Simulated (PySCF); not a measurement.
Spinor energies of Pa⁶⁴⁺ (protactinium, charge +64)

Start: [Ar] 3d9; 3d3/2 filled at m_j = -3/2, -1/2, +1/2, +3/2; 3d5/2 filled at m_j = -3/2, -1/2, +1/2, +3/2, +5/2. Calculated with PySCF 2.14 in an uncontracted even-tempered set (15 s from 21 bohr⁻², ratio 2.8; 13 p from 28 bohr⁻², ratio 2.8; 8 d from 28 bohr⁻², ratio 2.8; 3 f from 99 bohr⁻², ratio 3): generalised Hartree-Fock with the X2C-1e Hamiltonian and a Gaussian nucleus; one run each with spin-orbit coupling (SO) switched off, then screened by Boettger's factors.

| spinor shell | electrons | ε, spin-free (eV) | ε, screened SO (eV) | weight of nominal j (screened SO) | rms radius, screened SO (bohr) |
| --- | --- | --- | --- | --- | --- |
| 1s1/2 | 2 | -117534.7 | -117463.5 | 1.000 | 0.0155 |
| 2s1/2 | 2 | -25391.9 | -25369.5 | 1.000 | 0.0627 |
| 2p1/2 | 2 | -21919.5 | -24609.2 | 1.000 | 0.0526 |
| 2p3/2 | 4 | -21919.5 | -20953.5 | 1.000 | 0.0619 |
| 3s1/2 | 2 | -9267.2 | -9260.8 | 1.000 | 0.157 |
| 3p1/2 | 2 | -8269.0 | -8932.7 | 1.000 | 0.149 |
| 3p3/2 | 4 | -8269.0 | -8023.9 | 1.000 | 0.167 |
| 3d3/2 | 4 | -7432.2 | -7543.4 | 0.999 | 0.143 |
| 3d5/2 | 5 | -7432.2 | -7355.5 | 0.999 | 0.147 |

| quantity | spin-free | screened SO |
| --- | --- | --- |
| E (hartree) | -23423.15440 | -23500.41954 |
| M_J | 5/2 | 5/2 |
| ⟨J²⟩ | 8.750 | 8.750 |
| ⟨L²⟩ | 6.000 | 6.160 |
| ⟨S²⟩ | 0.750 | 0.910 |

Each row is a mean over spinors that exchange with the open shell spreads, by up to 34.223 eV (3p3/2).

Breit and QED terms are absent; they matter most for the inner s and p1/2 levels.

Densities and radii are taken from the X2C orbitals without a picture-change correction, which distorts them close to the nucleus.

Without spin-orbit coupling the j labels of p, d and f shells carry no meaning; the spin-free column gives the mean over the occupied spinors of each nl shell.
